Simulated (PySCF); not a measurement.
A mixed set of molecules.

All values: wB97X-D/def2-SVPD (PySCF) at PBE0-D3(BJ)/def2-SVP geometries, gas phase, one conformer each. Core orbitals are frozen in the response; Δα² is half the sum of the squared differences of the principal polarisabilities.

(1) Rank by polarisability anisotropy Δα, highest first.
A. `[CH3:1][CH2:2][SiH2:3][Si@@H:4]([SiH3:5])[SiH2:6][CH3:7]` with C1–C2–Si3–Si4 180°, C2–Si3–Si4–Si5 -41°, Si3–Si4–Si6–C7 -52°
B. `[CH3:1][CH2:2][CH2:3][SiH2:4][SiH:5]([SiH3:6])[SiH3:7]` with C1–C2–C3–Si4 179°, C2–C3–Si4–Si5 -179°, C3–Si4–Si5–Si6 61°
C. `[CH3:1][Si@@H:2]([CH2:3][SiH3:4])[CH:5]([SiH3:6])[SiH3:7]` with C1–Si2–C3–Si4 -55°, C1–Si2–C5–Si6 -47°

(2) Rank by dipole moment, lowest first.
A. `[CH3:1][CH2:2][CH2:3][SiH2:4][SiH:5]([SiH3:6])[SiH3:7]` with C1–C2–C3–Si4 179°, C2–C3–Si4–Si5 -179°, C3–Si4–Si5–Si6 61°
B. `[CH3:1][Si@@H:2]([CH2:3][SiH3:4])[CH:5]([SiH3:6])[SiH3:7]` with C1–Si2–C3–Si4 -55°, C1–Si2–C5–Si6 -47°
C. `[CH3:1][CH2:2][SiH2:3][Si@@H:4]([SiH3:5])[SiH2:6][CH3:7]` with C1–C2–Si3–Si4 180°, C2–Si3–Si4–Si5 -41°, Si3–Si4–Si6–C7 -52°

Answers

(1) B (8.13 Å³), C (4.56 Å³), A (3.67 Å³).

(2) B (0.72 D), A (1.08 D), C (1.30 D).

All values together:

```csv
SMILES,formula,μ (D),HOMO (eV),LUMO (eV),α (Å³),Δα (Å³),electrons,α per electron (Å³),ΔSCF removal energy (eV)
C[Si@@H](C[SiH3])C([SiH3])[SiH3],C3H16Si4,0.72,-10.18,1.77,21.36,4.56,90,0.237,10.12
CCC[SiH2][SiH]([SiH3])[SiH3],C3H16Si4,1.08,-9.42,1.45,23.86,8.13,90,0.265,9.35
C[SiH2][C@H]([SiH3])[SiH2]C[SiH3],C3H16Si4,0.96,-10.24,1.65,21.28,3.78,90,0.236,10.21
CC[SiH2][Si@@H]([SiH3])[SiH2]C,C3H16Si4,1.30,-9.32,1.39,23.29,3.67,90,0.259,9.26
```

Conformers: `[CH3:1][Si@@H:2]([CH2:3][SiH3:4])[CH:5]([SiH3:6])[SiH3:7]` with C1–Si2–C3–Si4 -55°, C1–Si2–C5–Si6 -47°; `[CH3:1][CH2:2][CH2:3][SiH2:4][SiH:5]([SiH3:6])[SiH3:7]` with C1–C2–C3–Si4 179°, C2–C3–Si4–Si5 -179°, C3–Si4–Si5–Si6 61°; `[CH3:1][SiH2:2][C@H:3]([SiH3:4])[SiH2:5][CH2:6][SiH3:7]` with C1–Si2–C3–Si4 65°, Si2–C3–Si5–C6 -56°, C3–Si5–C6–Si7 -56°; `[CH3:1][CH2:2][SiH2:3][Si@@H:4]([SiH3:5])[SiH2:6][CH3:7]` with C1–C2–Si3–Si4 180°, C2–Si3–Si4–Si5 -41°, Si3–Si4–Si6–C7 -52°.

Time and hardware: 4 timed runs behind this (TDDFT wB97X-D/def2-SVPD; inputs of 23 atoms) needed 8.2 to 21 min of wall time each, on one thread of Arm Neoverse N1 or Intel Xeon 6975P-C. The hosts were shared with other jobs, which can slow a run.
